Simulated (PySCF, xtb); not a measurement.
Al(F)2(Cl)(NH3) (AlClF2H3N), SMILES N.[F][Al]([F])[Cl] (of its parts, which are bonded in the computed structure), neutral, multiplicity 1.

Harmonic wavenumbers (cm⁻¹) from GFN2-xTB in xtb 6.7.1 at its own minimum, in rising order: 71, 98, 124, 151, 180, 237, 376, 445, 457, 506, 739, 798, 1220, 1469, 1474, 3380, 3399, 3404.

**Question.** What does PySCF with PBE-D3(BJ)/def2-SVP give at its own minimum? (The exact figures need the calculation; the answer reports its results.)

**Answer.** 123, 124, 132, 181, 218, 256, 447, 495, 613, 622, 785, 900, 1168, 1566, 1567, 3375, 3501, 3501. Paired by order, the mean absolute difference is 64 cm⁻¹ and the zero-point energies are 26.5 and 28.0 kcal/mol.
